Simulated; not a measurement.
Task: Calculated with a radial shooting solver on a logarithmic mesh with Libxc functionals: scalar-relativistic Kohn-Sham, LDA (Slater exchange, Perdew-Wang correlation), spin-polarised, spherical densities, finite nucleus; open shells are filled with parallel spins first (spin-orbit coupling, left out, can overturn this in heavy ions); Fermi nuclear charge, rms radius of each element as measured or else 0.836 A^(1/3) + 0.57 fm. Response by self-consistent Sternheimer equations with the Hartree and adiabatic LDA kernel, the relativistic mass of each level held fixed and spin-orbit coupling left out. For heavy and open-shell atoms this level of theory can miss by tens of per cent. Estimate the static dipole polarisabilities of Pb4+ ([Xe] 4f14 5d10) and At7+ ([Xe] 4f14 5d10) and the C6 coefficients of the three pairs.

Result: alpha = 3.849 and 1.843 bohr^3; C6 = 20.44 (Pb4+-Pb4+), 12.17 (Pb4+-At7+), 7.518 (At7+-At7+) hartree bohr^6.

Two timed runs behind this took 2.9 s of wall time each, on one thread (processor not recorded).
